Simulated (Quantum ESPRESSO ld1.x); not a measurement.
Np18+, configuration [Xe] 4f14 5d7. Method: Dirac Kohn-Sham, LDA (Slater exchange, Perdew-Zunger correlation), spin-unpolarised, spherical densities, point nucleus; open shells are shared between the two j in proportion to 2j + 1; computed with ld1.x of Quantum ESPRESSO 7.5.

Normalised radial functions P(r) = r R(r) (large component), r in bohr:

| r | 5s1/2 | 5p1/2 | 6p3/2 |
|---|---|---|---|
| 0.002568 | 0.2616 | 0.0703 | 0.0110 |
| 0.002942 | 0.2754 | 0.0806 | 0.0139 |
| 0.003398 | 0.2880 | 0.0933 | 0.0178 |
| 0.003924 | 0.2979 | 0.1081 | 0.0228 |
| 0.004496 | 0.3036 | 0.1244 | 0.0286 |
| 0.005192 | 0.3045 | 0.1443 | 0.0363 |
| 0.005996 | 0.2987 | 0.1672 | 0.0458 |
| 0.00687 | 0.2856 | 0.1917 | 0.0566 |
| 0.007934 | 0.2619 | 0.2210 | 0.0704 |
| 0.009163 | 0.2266 | 0.2534 | 0.0869 |
| 0.0105 | 0.1813 | 0.2864 | 0.1050 |
| 0.01212 | 0.1199 | 0.3231 | 0.1268 |
| 0.014 | 0.0447 | 0.3599 | 0.1510 |
| 0.01604 | -0.0376 | 0.3927 | 0.1754 |
| 0.01853 | -0.1334 | 0.4218 | 0.2015 |
| 0.02139 | -0.2325 | 0.4408 | 0.2260 |
| 0.02451 | -0.3213 | 0.4443 | 0.2449 |
| 0.02831 | -0.3994 | 0.4264 | 0.2567 |
| 0.03269 | -0.4479 | 0.3799 | 0.2557 |
| 0.03746 | -0.4535 | 0.3044 | 0.2384 |
| 0.04326 | -0.4046 | 0.1884 | 0.1985 |
| 0.04996 | -0.2918 | 0.0369 | 0.1336 |
| 0.05769 | -0.1173 | -0.1407 | 0.0443 |
| 0.0661 | 0.0898 | -0.3157 | -0.0574 |
| 0.07634 | 0.3230 | -0.4817 | -0.1719 |
| 0.08816 | 0.5238 | -0.5926 | -0.2746 |
| 0.101 | 0.6335 | -0.6129 | -0.3390 |
| 0.1166 | 0.6166 | -0.5176 | -0.3490 |
| 0.1347 | 0.4364 | -0.2941 | -0.2816 |
| 0.1543 | 0.1289 | 0.0129 | -0.1448 |
| 0.1782 | -0.2790 | 0.3804 | 0.0577 |
| 0.2059 | -0.6622 | 0.7006 | 0.2741 |
| 0.2358 | -0.8848 | 0.8674 | 0.4332 |
| 0.2724 | -0.8729 | 0.8242 | 0.4915 |
| 0.3146 | -0.5711 | 0.5309 | 0.3957 |
| 0.3604 | -0.0695 | 0.0668 | 0.1662 |
| 0.4162 | 0.5605 | -0.5148 | -0.1678 |
| 0.4807 | 1.1219 | -1.0462 | -0.4923 |
| 0.5507 | 1.4549 | -1.3832 | -0.6799 |
| 0.636 | 1.5314 | -1.4961 | -0.6608 |
| 0.7345 | 1.3511 | -1.3664 | -0.3905 |
| 0.8415 | 1.0371 | -1.0915 | 0.0397 |
| 0.9718 | 0.6724 | -0.7441 | 0.5470 |
| 1.122 | 0.3694 | -0.4338 | 0.9438 |
| 1.296 | 0.1694 | -0.2132 | 1.1067 |
| 1.485 | 0.0674 | -0.0915 | 1.0253 |
| 1.715 | 0.0204 | -0.0303 | 0.7689 |
| 1.981 | 0.0048 | -0.0079 | 0.4680 |
| 2.269 | 0.0009 | -0.0017 | 0.2396 |
| 2.621 | 0.0001 | -0.0002 | 0.0935 |
| 3.026 | 0.0000 | 0.0000 | 0.0280 |
| 3.467 | 0.0000 | 0.0000 | 0.0068 |
| 4.004 | 0.0000 | 0.0000 | 0.0011 |

5s1/2: eigenvalue -663.70 eV, 4 radial nodes at r = 0.0151, 0.0625, 0.162, 0.366 bohr, <r> = 0.638 bohr, 90 % of the charge inside 0.897 bohr. 5p1/2: eigenvalue -598.68 eV, 3 radial nodes at r = 0.0515, 0.154, 0.367 bohr, <r> = 0.659 bohr, 90 % of the charge inside 0.931 bohr. 6p3/2 (empty): eigenvalue -281.69 eV, 4 radial nodes at r = 0.0613, 0.172, 0.388, 0.832 bohr, <r> = 1.31 bohr, 90 % of the charge inside 1.81 bohr.

Time and hardware: the calculation behind this took 1.2 s of wall time on one thread (processor not recorded).
